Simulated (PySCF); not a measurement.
Structure problem from calculated spectra and properties.

Elements present: C, Cl, F, H and O. Monoisotopic mass: 138.0248 u.

* NMR, other nuclei: isotropic shieldings of nuclei other than C and H, by class: -282 (1 O), 430 (1 F), 519 (1 Cl) ppm [GIAO PBE0/pcSseg-1]
* 13C NMR: chemical shifts (computed TMS as zero) by class: 183.3 (1 C), 86.7 (1 C), 62.4 (1 C), 27.9 (1 C), 14.1 (1 C) ppm [GIAO PBE0/pcSseg-1]
* Rotational structure: rotational constants A, B, C: 1.856, 1.255, 0.995 GHz [GFN2-xTB]
* UV, first state: lowest singlet excitation: 5.06 eV (245 nm, f = 0.001) [TDDFT wB97X-D/def2-SVPD]
* Triplet: lowest triplet excitation (Tamm–Dancoff): 4.56 eV [TDA wB97X-D/def2-SVPD]
* Dipole: 1.54 D [wB97X-D/def2-SVPD]
* Polarisability: 76.6 au [wB97X-D/def2-SVPD]
* 1H NMR: chemical shifts (computed TMS as zero) by class: 4.94 (1 H), 4.82 (1 H), 2.75 (1 H), 2.21 (1 H), 1.92 (1 H), 1.04 (3 H) ppm [GIAO PBE0/pcSseg-1]
* UV, strongest line: among the 8 lowest singlet transitions: S4 at 7.66 eV (162 nm, f = 0.054) [TDDFT wB97X-D/def2-SVPD]

Gas-phase values; electronic properties from PySCF, density fitting. Levels stand in brackets. The structure is a single GFN2-xTB conformer in the gas phase; no vibrational or solvent corrections. NMR values are class means; diastereotopic atoms form classes of their own.

Question: Which formula fits the mass and the elements?

Answer: C5H8ClFO (calculated 138.0248). No other formula that holds each of these elements comes within 0.0003 u with a fitting electron parity and a possible valence count.

Question: Give a SMILES that accounts for the data.

Answer: Numbering: `[CH3:1][CH2:2][C@@H:3]([CH2:4][F:5])[C:6](=[O:7])[Cl:8]`. Its formula, C5H8ClFO, gives 1 degree of unsaturation: 0 rings and 1 π bond in the structure found. 5 carbons fall into 5 classes; from least to most shielded: acyl halide carbon [C6] (183.3 ppm), sp3 C–F carbon [C4] (86.7 ppm), sp3 carbon next to a carbonyl [C3] (62.4 ppm), chain CH2 carbon [C2] (27.9 ppm), methyl carbon [C1] (14.1 ppm). Hydrogen classes from least to most shielded: 1 H on an sp3 C–F carbon, C4 (4.94 ppm), 1 H on an sp3 C–F carbon, C4 (4.82 ppm), 1 H on an sp3 carbon next to a carbonyl, C3 (2.75 ppm), 1 H on a chain CH2 carbon, C2 (2.21 ppm), 1 H on a chain CH2 carbon, C2 (1.92 ppm), 3 H on a methyl carbon, C1 (1.04 ppm). The other shieldings belong to: -282 ppm, carbonyl oxygen [O7]; 430 ppm, alkyl fluorine [F5]; 519 ppm, chlorine bonded to C [Cl8]. The optimised geometry has point group C1 and is an asymmetric top. Structure: `CC[C@@H](CF)C(=O)Cl`. Computed isomers that give other values at the same levels: `FCO[C@@H]1CC[C@@H]1Cl` (13C chemical shifts (computed TMS as zero) by class: 104.5 (1 C), 69.7 (1 C), 62.2 (1 C), 27.9 (1 C), 27.6 (1 C) ppm); `CC[C@](C)(F)C(=O)Cl` (13C chemical shifts (computed TMS as zero) by class: 183.5 (1 C), 103.1 (1 C), 36.8 (1 C), 27.8 (1 C), 9.9 (1 C) ppm); `F[C@@H]1CCOC[C@@H]1Cl` (13C chemical shifts (computed TMS as zero) by class: 91.6 (1 C), 71.3 (1 C), 64.9 (1 C), 62.6 (1 C), 37.1 (1 C) ppm). The assignments are read from this structure; whether some other isomer fits the data as well wasn't checked. The mirror image fits equally.

Shape of the structure used: `[CH3:1][CH2:2][C@@H:3]([CH2:4][F:5])[C:6](=[O:7])[Cl:8]`: C1–C2–C3–C4 172°, C2–C3–C4–F5 -67°, C2–C3–C6–O7 114°.

Wall times with 16 atoms in the input: PBE0/pcSseg-1 NMR shielding (4 runs), 27 s to 2.5 min each; TDDFT wB97X-D/def2-SVPD, 65 s. They ran on one thread of various Arm Neoverse and Intel Xeon processors (where recorded). This isn't a like-for-like benchmark. Some hosts were shared, so the times are rough.
